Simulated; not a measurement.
`C=C(Cl)S[SiH3]` + `O=C1C[SiH2]1` → `O=C1C[SiH]1[SiH3]` + `C=C(S)Cl`  (formal exchange of groups at the Si–S bond)

Calculated with an electronic-structure code (gas phase, PBE0-D4/def2-TZVP geometries, no zero-point term in ΔE). CBS: MP2 limit from def2 TZ/QZ plus the TZ coupled-cluster correction, frozen cores. Each species was taken in one conformer, which may not be the lowest.

```json
{"species": "`C=C(Cl)S[SiH3]`", "CCSD(T)/CBS(def2) energy (Eh)": "-1225.73188"}
{"species": "`O=C1C[SiH2]1`", "CCSD(T)/CBS(def2) energy (Eh)": "-442.67700"}
{"species": "`O=C1C[SiH]1[SiH3]`", "CCSD(T)/CBS(def2) energy (Eh)": "-732.96220"}
{"species": "`C=C(S)Cl`", "CCSD(T)/CBS(def2) energy (Eh)": "-935.43076"}
```

Q: Work out ΔE.

A: ΔE = (-732.96220) + (-935.43076) − (-1225.73188) − (-442.67700) = 0.01592 Eh = +41.8 kJ/mol.

Largest T1 diagnostic among the species: 0.017.

From PBE to PBE0 (25 % exact exchange), in def2-TZVPP and without D4, ΔE moves by +4.6 kJ/mol. The D4 term adds +4.5 kJ/mol with B3LYP and +2.2 kJ/mol with PBE0; it sums over pairs of atoms, weighted by their polarisabilities, and B3LYP, whose exchange is more repulsive, gets the larger term.

B3LYP here is the variant with VWN-RPA as its local correlation; programs differ in this.

Wall times of runs on species here (7 to 11 atoms): PBE0-D4/def2-TZVPP single point (4 runs), 2.2 to 3.8 s each; PBE0-D4/def2-TZVP vibrational analysis (3 runs), 75 s to 2.8 min each. They ran on 2 to 4 threads of Arm Neoverse V1 or Arm Neoverse V2 (where recorded). Some hosts were shared, and the program was a development build.
